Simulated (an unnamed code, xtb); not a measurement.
## C2H6GeSSi: which of two isomers lies lower

Structure I is `C#C[SiH2][GeH2][SH]`, a singlet and structure II is `C#[C][Ge@@H]([SiH3])[SH]`, a singlet. Both are isolated molecules in the gas phase, relaxed with PBE0-D3(BJ)/def2-SVP; the shapes shown needn't be the lowest conformers.

I (Å):

```
atom    x (Å)    y (Å)    z (Å)
   C   2.7113  -3.7264   0.1851
   C   1.5538  -3.3506   0.1401
  Ge   0.0958  -0.3309   0.4310
   S   1.7055   0.3191  -0.9770
  Si  -0.1516  -2.6755   0.0785
   H   3.7285  -4.0751   0.2254
   H  -0.9862  -3.3331   1.1277
   H  -0.7415  -2.9346  -1.2667
   H   0.4707  -0.0078   1.8917
   H  -1.1482   0.4817   0.0339
   H   2.4835  -0.7551  -0.7095
```

II (Å):

```xyz
11

C    -2.5546    0.8066    2.3953
C    -1.8637    0.2848    1.5413
Ge   -0.7444   -0.5559    0.2590
S    -2.0766   -2.0091   -0.8016
Si    0.9759   -1.7690    1.3748
H    -3.1709    1.2701    3.1454
H    -0.2302    0.5198   -0.7167
H     1.9171   -0.8429    2.0741
H     0.3382   -2.6900    2.3599
H     1.7317   -2.5662    0.3606
H    -1.0613   -2.5629   -1.5013
```

**Question.** Estimate which is lower in electronic energy at CCSD(T)/def2-SVP + ΔMP2/def2-TZVPP, and by roughly how much.

**Answer.** The CCSD(T)/def2-SVP + ΔMP2/def2-TZVPP calculation puts structure I lower, by 0.158 eV.

Level by level:

```csv
level,geometry,E(II) − E(I) (eV),departure from the last row (eV),"job, with rough time for the two"
PBE0-D3(BJ)/def2-SVP,PBE0-D3(BJ)/def2-SVP,+0.231,+0.073,"optimisation, 2.4 min"
HF/def2-SVP,PBE0-D3(BJ)/def2-SVP,+0.174,+0.016,part of the CCSD(T) run
MP2/def2-SVP,PBE0-D3(BJ)/def2-SVP,+0.180,+0.022,part of the CCSD(T) run
CCSD(T)/def2-SVP,PBE0-D3(BJ)/def2-SVP,+0.177,+0.019,single point
CCSD(T)/def2-SVP + ΔMP2/def2-TZVPP,PBE0-D3(BJ)/def2-SVP,+0.158,,"single point, 58 s"
```

As drawn, II has 1 C–Ge, 1 Si–H in place of 1 C–Si, 1 Ge–H.

None of the levels shown reverses the order. The largest departure from CCSD(T)/def2-SVP + ΔMP2/def2-TZVPP is that of PBE0-D3(BJ)/def2-SVP, 0.073 eV. Levels run at GFN2-xTB geometries aren't shown. The last row adds to CCSD(T) the change of the MP2 difference between the two basis sets, here −0.019 eV.

With thermal terms from frequencies at re-optimised GFN2-xTB minima (ideal gas, soft modes damped towards free rotors, one conformer each, 298.15 K, 1 atm): on the last row, ΔE + ΔZPE = +0.155, ΔH = +0.166, ΔG = +0.141 eV.

The correlated steps freeze 21 core orbitals; the filled d shell of Ge is correlated, in a basis made for valence electrons. Mirror images aren't counted in ΔG. Programs: unnamed code, xtb 6.7.1; the last row on 2 threads of Intel(R) Xeon(R) Platinum 8259CL CPU @ 2.50GHz (Skylake/Cascade Lake) on a shared host.

Wall times with 11 atoms in the input: unnamed code (10 runs), 0.56 to 83 s each. They ran on 2 threads of Intel Xeon Platinum 8259CL (Skylake/Cascade Lake). The machines were shared, so the times are rough. The unnamed code was a development build.
